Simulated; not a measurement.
The gradient vanishes at this geometry of AlF2 (point group D∞h).

```xyz
3

Al     0.0000     0.0000     0.0000
F      0.0000     0.0000     1.6586
F      0.0000     0.0000    -1.6586
```
Charge 0, spin multiplicity 2.

A frequency calculation with frozen-core MP2/def2-TZVP, unrestricted follows. What does it show?

Saddle of order 2, 328i, 328i cm⁻¹. Harmonic wavenumbers (cm⁻¹): 328i, 328i, 618, 946. The lowest imaginary mode moves mainly Al1, F2, F3. Stepping along it and relaxing lowers the energy by 18.2 kcal/mol: the bonds are kept, in a shape that is bent, 119° (that point against this one: sorted bond angles differing by up to 61°), and the point group is then C2v (minimum). At the final point <S²> of the reference = 0.75.
